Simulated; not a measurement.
Polarisabilities and homonuclear dispersion coefficients (atomic units). Method: non-relativistic Kohn-Sham, exchange-only LDA, spin-polarised, spherical densities, point nucleus; open shells are filled with parallel spins first (spin-orbit coupling, left out, can overturn this in heavy ions); computed with a radial shooting solver on a logarithmic mesh with Libxc functionals. Response by self-consistent Sternheimer equations with the Hartree and adiabatic exchange-only LDA kernel. For heavy and open-shell atoms this level of theory can miss by tens of per cent. "Uncoupled" leaves out the induced potential. Quadrupole and octupole values are given only where no p, d or f shell is open. The Sternheimer factor gamma scales a distant field gradient at the nucleus by 1 - gamma.

species,configuration,alpha1 (bohr^3),"alpha1, uncoupled",alpha2 (bohr^5),alpha3 (bohr^7),C6,C8,Sternheimer gamma,recommended alpha1
Kr3+,[Ar] 3d10 4s2 4p3,5.636,9.098,-,-,22.48,-,-,-
Mn3+,[Ar] 3d4,2.129,2.681,-,-,5.345,-,-,-
Sc,[Ar] 3d1 4s2,129.4,257.4,-,-,1635,-,-,97 +/- 10
Si,[Ne] 3s2 3p2,47.29,69.43,-,-,399.1,-,-,37.3 +/- 0.7
Mn,[Ar] 3d5 4s2,83.32,145.3,-,-,793.2,-,-,68 +/- 9
He,[He],1.765,1.946,4.088,23.07,2.027,24.80,0.438,1.38375 +/- 2e-05
Ne3+,[He] 2s2 2p3,0.7042,0.8822,-,-,0.6261,-,-,-
Tc,[Kr] 4d5 5s2,108.9,197.8,-,-,1254,-,-,79 +/- 10

Recommended values: Schwerdtfeger and Nagle, table of static dipole polarisabilities (2023 update), measured or computed.

Beside tabulated values, note that relativity, absent from the non-relativistic runs, is large for the heavy elements.

Timing: 8 timed runs behind this took 0.16 to 6.5 s of wall time each (median 1.2 s), on one thread (processor not recorded).
